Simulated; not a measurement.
Cf+, 97 electrons, occupied as [Rn] 5f10 7p1 (not the ground configuration).

Method: non-relativistic Kohn-Sham, PBE, spin-polarised, spherical densities, point nucleus; open shells are filled with parallel spins first (spin-orbit coupling, left out, can overturn this in heavy ions); relativity is left out, which matters for an element this heavy; computed with a radial shooting solver on a logarithmic mesh with Libxc functionals.

Energy parts (eV):
| part | energy |
|---|---|
| total | -811493.74 |
| kinetic | 811340.49 |
| electron-nucleus | -1925034.72 |
| Hartree | 315349.41 |
| exchange-correlation | -13148.91 |

Orbitals (lengths in bohr, moments of r in powers of bohr):
orbital  occ.  eigenvalue (eV)   <1/r>       <r^4>
1s up       1        -114551.7   97.44   2.540e-07
1s down     1        -114551.7   97.44   2.540e-07
2s up       1        -20126.61   23.17  0.00003933
2s down     1        -20126.55   23.17  0.00003933
2p up       3        -19515.37   23.22  0.00002428
2p down     3        -19515.34   23.22  0.00002428
3s up       1        -5178.755   9.176    0.001240
3s down     1        -5178.021   9.176    0.001240
3p up       3        -4875.483   9.144    0.001068
3p down     3        -4874.808   9.145    0.001068
3d up       5        -4308.806   9.103   0.0006724
3d down     5        -4308.309   9.104   0.0006723
4s up       1        -1350.295   4.209     0.02287
4s down     1        -1350.024   4.209     0.02285
4p up       3        -1207.082   4.137     0.02319
4p down     3        -1206.790   4.137     0.02317
4d up       5        -939.1915   3.996     0.02328
4d down     5        -938.8385   3.996     0.02325
4f up       7        -565.4401   3.783     0.02166
4f down     7        -564.8774   3.783     0.02162
5s up       1        -298.5241   1.991      0.3792
5s down     1        -296.1909   1.994      0.3775
5p up       3        -240.8480   1.902      0.4501
5p down     3        -238.4305   1.906      0.4482
5d up       5        -138.8065   1.704      0.7002
5d down     5        -136.2399   1.707      0.6995
6s up       1         -45.4127  0.8285       10.56
6s down     1         -43.8555  0.8184       11.02
6p up       3         -29.7215  0.7282       18.21
6p down     3         -28.4900  0.7170       19.21
5f up       7         -20.0616   1.228       4.049
5f down     3         -17.6167   1.217       4.545
7p up       1          -6.0531  0.2392        1199

The highest occupied level is 7p up at -6.053 eV. Virial ratio -V/T = 2.00019. Summed over all electrons, <r^2> = 85.01 bohr^2, which gives a Langevin (diamagnetic) susceptibility term of -67.3 x 10^-6 cm^3/mol. The spin density at the nucleus is -0.052 e/bohr^3 (1s -0.007, 2s -0.299, 3s -0.679, 4s 0.019, 5s -2.445, 6s 3.359). The density falls to 0.001 e/bohr^3 at r = 4.74 bohr. Spin moment in Bohr magnetons: 5.

The run behind this needed 0.22 s on one thread (processor not recorded).
